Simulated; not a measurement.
Reaction (redistribution): `[CH3][Al]([NH2])[SiH2]F` + `N[CH](F)[SnH3]` → `F[SiH2][CH](F)[SnH3]` + `[CH3][Al]([NH2])[NH2]`

Gas-phase electronic energies from the program, PBE0-D4/def2-TZVP geometries. CCSD(T)/CBS adds triple-zeta CCSD(T) − MP2 to the extrapolated MP2 energy (def2 sets, frozen cores). def2 core potentials past Kr. For Sn outer-core shells are correlated without core-valence functions, which leaves a few kJ/mol of doubt a bond. One conformer a species, not always the lowest.

```tsv
species	CCSD(T)/CBS(def2) energy (Eh)
`[CH3][Al]([NH2])[SiH2]F`	-727.96174
`N[CH](F)[SnH3]`	-410.14317
`F[SiH2][CH](F)[SnH3]`	-744.36913
`[CH3][Al]([NH2])[NH2]`	-393.78233
```

Problem. Work out ΔE.

Solution. ΔE = (-744.36913) + (-393.78233) − (-727.96174) − (-410.14317) = -0.04655 Eh = -122.2 kJ/mol.

Largest T1 diagnostic among the species: 0.013.

The D4 term adds −3.8 kJ/mol with B3LYP and −2.0 kJ/mol with PBE0; it sums over pairs of atoms, weighted by their polarisabilities, and B3LYP, whose exchange is more repulsive, gets the larger term. From PBE to PBE0 (25 % exact exchange), in def2-TZVPP and without D4, ΔE moves by −8.5 kJ/mol.

B3LYP here is the variant with VWN-RPA as its local correlation; programs differ in this.

Wall-clock times of runs on species here: CCSD(T)/def2-TZVPP single point (4 runs), 6 s to 2.8 min each. They ran on 2 to 4 threads of AMD EPYC 7R13 or Arm Neoverse V2 (where recorded), plus one NVIDIA H100 GPU for one of the runs. Some shared hosts and GPUs; development build.
